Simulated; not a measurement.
Correlation energies from several functionals, in hartree. Species: Tc [Kr] 4d5 5s2; Cs+ [Xe]; Sr+ [Kr] 5s1; Th4+ [Rn]. All-electron calculation, non-relativistic Kohn-Sham, exchange-only PBE, spin-polarised, spherical densities, point nucleus. Program: a radial shooting solver on a logarithmic mesh with Libxc functionals. Every spin shell is full or empty, so the densities are truly spherical. Functionals are evaluated on that one density, not self-consistently.

[
 {"functional": "PW92", "Tc": "-3.9336", "Cs+": "-5.2385", "Sr+": "-3.4014", "Th4+": "-9.2438"},
 {"functional": "Chachiyo", "Tc": "-3.8745", "Cs+": "-5.1713", "Sr+": "-3.3538", "Th4+": "-9.1487"},
 {"functional": "PBE", "Tc": "-2.1425", "Cs+": "-2.9464", "Sr+": "-1.8237", "Th4+": "-5.4526"},
 {"functional": "PBEsol", "Tc": "-2.4407", "Cs+": "-3.3287", "Sr+": "-2.0840", "Th4+": "-6.0957"},
 {"functional": "LYP", "Tc": "-2.0760", "Cs+": "-2.7706", "Sr+": "-1.8078", "Th4+": "-4.7580"},
 {"functional": "P86", "Tc": "-2.4413", "Cs+": "-3.3417", "Sr+": "-2.0787", "Th4+": "-6.1291"},
 {"functional": "PW91", "Tc": "-2.3218", "Cs+": "-3.1812", "Sr+": "-1.9800", "Th4+": "-5.8523"},
 {"functional": "AM05", "Tc": "-3.6508", "Cs+": "-4.8870", "Sr+": "-3.1462", "Th4+": "-8.7283"},
 {"functional": "OP (B88)", "Tc": "-2.0002", "Cs+": "-2.6935", "Sr+": "-1.7449", "Th4+": "-4.6802"},
 {"functional": "TPSS", "Tc": "-2.1444", "Cs+": "-2.9483", "Sr+": "-1.8253", "Th4+": "-5.4503"},
 {"functional": "revTPSS", "Tc": "-2.1751", "Cs+": "-2.9829", "Sr+": "-1.8519", "Th4+": "-5.4922"},
 {"functional": "SCAN", "Tc": "-2.1576", "Cs+": "-2.9359", "Sr+": "-1.8255", "Th4+": "-5.4763"},
 {"functional": "B95", "Tc": "-2.5921", "Cs+": "-3.6055", "Sr+": "-2.2066", "Th4+": "-6.8350"},
 {"functional": "Tao-Mo", "Tc": "-2.0600", "Cs+": "-2.8487", "Sr+": "-1.7448", "Th4+": "-5.3371"}
]

Timing: 4 timed runs behind this needed 0.14 to 0.2 s of wall time each, on one thread (processor not recorded).
